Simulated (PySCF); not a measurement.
Isomers of C6H11N3O, mass 141.090 u with the commonest isotopes. Method used: PBE0/pcSseg-1 in PySCF (dipole) on a GFN2-xTB geometry, gas phase. One conformer each, none proved a minimum here; rigid rotors.

Task: Order these by rotational constant B, largest first.
A. `[CH3:1][CH2:2][CH2:3][n:4]1[n:5][n:6][cH:7][c:8]1[O:9][CH3:10]` with C1–C2–C3–N4 -67°, C2–C3–N4–N5 98°, C7–C8–O9–C10 3°
B. `[CH3:1][CH2:2][n:3]1[c:4]([CH3:5])[n:6][n:7][c:8]1[O:9][CH3:10]` with C1–C2–N3–C4 -90°, N7–C8–O9–C10 -1°
C. `[CH3:1][CH2:2][n:3]1[n:4][c:5]([CH3:6])[c:7]([O:8][CH3:9])[n:10]1` with C1–C2–N3–N4 89°, C5–C7–O8–C9 180°
D. `[CH3:1][CH2:2][CH2:3][n:4]1[cH:5][c:6]([O:7][CH3:8])[n:9][n:10]1` with C1–C2–C3–N4 -66°, C2–C3–N4–C5 90°, C5–C6–O7–C8 179°
E. `[CH3:1][O:2][c:3]1[cH:4][n:5][n:6]([CH:7]([CH3:8])[CH3:9])[n:10]1` with C1–O2–C3–C4 180°, N5–N6–C7–C8 -59°

Result: B (1209 MHz), A (1105 MHz), C (1007 MHz), E (781.2 MHz), D (723.8 MHz).

Task: Order these by radius of gyration √(Σ m r²/M), smallest first.
A. `[CH3:1][CH2:2][CH2:3][n:4]1[n:5][n:6][cH:7][c:8]1[O:9][CH3:10]` with C1–C2–C3–N4 -67°, C2–C3–N4–N5 98°, C7–C8–O9–C10 3°
B. `[CH3:1][CH2:2][CH2:3][n:4]1[cH:5][c:6]([O:7][CH3:8])[n:9][n:10]1` with C1–C2–C3–N4 -66°, C2–C3–N4–C5 90°, C5–C6–O7–C8 179°
C. `[CH3:1][O:2][c:3]1[cH:4][n:5][n:6]([CH:7]([CH3:8])[CH3:9])[n:10]1` with C1–O2–C3–C4 180°, N5–N6–C7–C8 -59°
D. `[CH3:1][CH2:2][n:3]1[c:4]([CH3:5])[n:6][n:7][c:8]1[O:9][CH3:10]` with C1–C2–N3–C4 -90°, N7–C8–O9–C10 -1°
E. `[CH3:1][CH2:2][n:3]1[n:4][c:5]([CH3:6])[c:7]([O:8][CH3:9])[n:10]1` with C1–C2–N3–N4 89°, C5–C7–O8–C9 180°

Result: D (2.162 Å), A (2.190 Å), E (2.274 Å), C (2.312 Å), B (2.392 Å).

Task: Order these by out-of-plane moment Σ m c² = (Ia + Ib − Ic)/2, smallest first.
A. `[CH3:1][CH2:2][CH2:3][n:4]1[cH:5][c:6]([O:7][CH3:8])[n:9][n:10]1` with C1–C2–C3–N4 -66°, C2–C3–N4–C5 90°, C5–C6–O7–C8 179°
B. `[CH3:1][O:2][c:3]1[cH:4][n:5][n:6]([CH:7]([CH3:8])[CH3:9])[n:10]1` with C1–O2–C3–C4 180°, N5–N6–C7–C8 -59°
C. `[CH3:1][CH2:2][n:3]1[c:4]([CH3:5])[n:6][n:7][c:8]1[O:9][CH3:10]` with C1–C2–N3–C4 -90°, N7–C8–O9–C10 -1°
D. `[CH3:1][CH2:2][n:3]1[n:4][c:5]([CH3:6])[c:7]([O:8][CH3:9])[n:10]1` with C1–C2–N3–N4 89°, C5–C7–O8–C9 180°
E. `[CH3:1][CH2:2][CH2:3][n:4]1[n:5][n:6][cH:7][c:8]1[O:9][CH3:10]` with C1–C2–C3–N4 -67°, C2–C3–N4–N5 98°, C7–C8–O9–C10 3°

Result: C (22.88 u·Å²), D (25.00 u·Å²), A (39.00 u·Å²), E (45.25 u·Å²), B (55.55 u·Å²).

```
          SMILES  point group  Ia (u·Å²)  Ib (u·Å²)  Ic (u·Å²)      κ  μa (D)  μb (D)  μc (D)
  CCCn1cc(OC)nn1           C1     148.39     698.20     768.58  -0.95    2.16    1.79    1.21
COc1cnn(C(C)C)n1      near Cs     162.61     646.92     698.44  -0.95    0.51    1.62    0.06
  CCn1c(C)nnc1OC           C1     264.24     418.10     636.57  -0.26    0.94    4.60    1.00
CCn1nc(C)c(OC)n1           C1     252.74     502.10     704.85  -0.55    0.44    1.23    0.02
    CCCn1nncc1OC           C1     264.46     457.29     631.24  -0.45    1.57    4.68    0.04
  COc1cnnn1C(C)C           Cs     254.05     463.68     606.29  -0.56    1.75    4.47    0.00
```

Time and hardware: 6 timed runs behind this (PBE0/pcSseg-1 NMR shielding; inputs of 21 atoms) took 43 s to 2.8 min of wall time each (median 68 s), on one thread of various Arm Neoverse and Intel Xeon processors (where recorded). Some hosts were shared with other jobs, which can slow a run.
